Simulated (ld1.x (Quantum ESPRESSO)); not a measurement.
**Transferability test, TM semilocal potential for Pm**

Pm, norm-conserving Troullier–Martins (semilocal form), made with ld1.x (Quantum ESPRESSO) 7.5 (PBEsol, scalar-relativistic). Core [Kr] 4d10, reference 4f4.5 5s2 5p6 5d0.5 6s2 6p0. Waves: 5p (bound): rc 2.65 bohr; 5d (bound): rc 2.25 bohr; 4f (bound): rc 1.70 bohr; 5s (bound): rc 2.25 bohr. Local part: the s channel. Core correction: Bessel-smoothed model core inside 1.10 bohr.

Occupied shells without a wave of their own: 6s. They enter only through the test configuration that unscreens the potential, and ld1.x also counts them in the model core charge.

Energies are relative to the spin-unpolarised reference configuration 4f4.5 5s2 5p6 5d0.5 6s2 6p0; without spin polarisation the order of configurations can differ from experiment. Not all tests gave a result: 1 of 7 tests not solved or not reliable. Left out of the table: 4f5 5s2 5p6 5d0 6s0 6p1 (solver errors, printed error -10.6 eV).

ld1.x takes every shell without a wave as core, so the model core holds the 6s electrons as well and exchange and correlation see them twice. This cancels in the reference configuration, but the file is broken for other ones, and its errors say nothing about a proper core correction.

```csv
valence configuration,charge,ΔE all-electron (eV),error AE − PS (meV)
4f5 5s2 5p6 5d0 6s2 6p0,0,-0.687,+36
4f5 5s2 5p6 5d0 6s1 6p0,+1,5.203,-1169
4f5 5s2 5p6 5d0 6s0 6p0,+2,16.044,-3473
4f5 5s2 5p6 5d0.5 6s1.5 6p0,0,0.216,-287
4f5 5s2 5p6 5d1 6s1 6p0,0,1.173,-595
4f3 5s2 5p6 5d0 6s0 6p0,+4,80.436,-7107
```

These tests converged, but a pseudo level misses the all-electron one widely, so the file describes the atom poorly there or has found another state: 4f5 5s2 5p6 5d0 6s1 6p0: 6s by 1.7 eV; 4f5 5s2 5p6 5d0 6s0 6p0: 4f by 2.3 eV; 4f3 5s2 5p6 5d0 6s0 6p0: empty 6p by 8.8 eV (a node warning on the way).

The potential misses its own reference levels by up to 0.9 eV.

Cost: the run behind this took 1.9 s of wall time on one thread (processor not recorded).
